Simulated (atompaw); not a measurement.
## PBE PAW (atompaw) dataset for arsenic (As), scalar-relativistic all-electron reference.

Input for atompaw 4.2.0.5:

```
As 33
GGA-PBE scalarrelativistic loggrid 1500 logderivrange -4 5 226
4 4 3 0 0 0
4 1 2
0 0 0
c
c
c
v
c
c
v
c
1
2.35 2.00 2.20 2.30
y
-0.3
n
y
0.8
n
custom polynom2 7 10 vanderbiltortho besselshape
2 0 troulliermartins
2.35
1.80
2.35
2.35
PWSCFOUT
UPFDX 0.0125d0 UPFXMIN -7.d0 UPFZMESH 33.d0
END
```

Command:

```bash
atompaw < As.input > As.log
```

Output (summary file):

```
[... start of the log left out ...]
   4  1      2.0000000E+00 -9.8045995E-01

 Total energy
   Total                    :    -4520.94062115930956
   Valence                  :     -174.99613003049120

 PAW parameters:
       lmax =            1
         rc =    2.3678693742213652
        irc =         1083
   rc_shape =    2.0000037236253863
    rc_vloc =    2.2132330134256661
    rc_core =    2.3086536880942030
   Vloc: Norm-conserving Troullier-Martins with l= 2;e=   0.0000E+00
   Projector type: improved polynomial pseudization + Vanderbilt ortho.
   Bessel compensation charge shape zeroed at   2.0000E+00

 Number of basis functions     4
 No.   n  nodes  l      Energy         Cp coeff         Occ
  1    4    3    0   -0.1716608E+01 -0.2493393E+02  0.2000000E+01
  2  999    4    0   -0.3000000E+00 -0.4663900E+00  0.0000000E+00
  3    4    2    1   -0.9804599E+00 -0.4007767E+03  0.2000000E+01
  4  999    3    1    0.8000000E+00 -0.1412460E+00  0.0000000E+00

 Eigenvalues of overlap operator (in the basis of projectors):
    1       -3.74327074E-02
    2        3.99289561E-02
    3        2.59794432E+01
    4        2.02851838E+03

The overlap operator has at least one negative eigenvalue!
It might be not positive definite...
Program is stopping.
This probably means that your projectors are too similar
or that your PAW basis is incomplete.
Advice: try to change your input parameters (f.i. : reference energies).
```

The run stopped because the overlap operator built from these waves and projectors is not positive definite.

The run took about 2.2 s on one core of a shared server CPU.
